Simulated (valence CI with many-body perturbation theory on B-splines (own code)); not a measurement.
Questions on At¹²⁺

Calculated by valence CI with perturbative core correlation (CI+MBPT): five valence electrons over a frozen Dirac-Fock core [Xe] 4f14, radial functions for each j: 7 s, 7 p, 8 d, 6 f, 4 g, 1 h, with the one-electron correlation potential Σ1 (screened to all orders), the two-electron term Σ2, the three-electron term Σ3, Breit, model QED; selected single and double excitations, second order for the rest, scaled by the run's own slope (own B-spline code, finite nucleus).

No measured levels were compared; by estimate terms of the open shell hold to 2 to 4 % of their energy, and close levels can change places. Among the levels kept, up to 440 cm⁻¹ of a level comes from second order outside the variational space, and about a tenth of that is noise between levels of different J, which matters for small intervals. Only levels of the ground parity were solved; by the run's estimate the other parity begins above the list, which can be wrong where configurations are misplaced.

Levels are named by their leading jj configuration (3d3/2^4 stands for four electrons in 3d with j = 3/2), which in mixed levels can hold well under half, so a name can repeat and another be missing.

Rates and lifetimes use the calculated energies. Strong lines usually hold to 10 to 20 %, long lifetimes can be off by a factor of two.

What is the ground level?

(5d3/2^4 5d5/2) J=5/2, composition 38 % 5d5 6S + 30 % 5d5 4P + 13 % 5d5 2D, g = 1.596.

How well does LS coupling describe the low levels?

Among the lowest 20 levels the leading LS term, summed over configurations, holds 50 % on average. For single configurations the figures are 49 % in LS and 85 % in jj coupling. Terms mix most in the J = 5/2 level at 26229 cm⁻¹, where the leading one holds 32 %.

What is the ionisation energy?

236.55 eV; NIST lists 236 ± 3 eV (theoretical).

Time and hardware: the run behind this took 4 min of wall time on one thread of Arm Neoverse V1. The host was shared with other jobs.
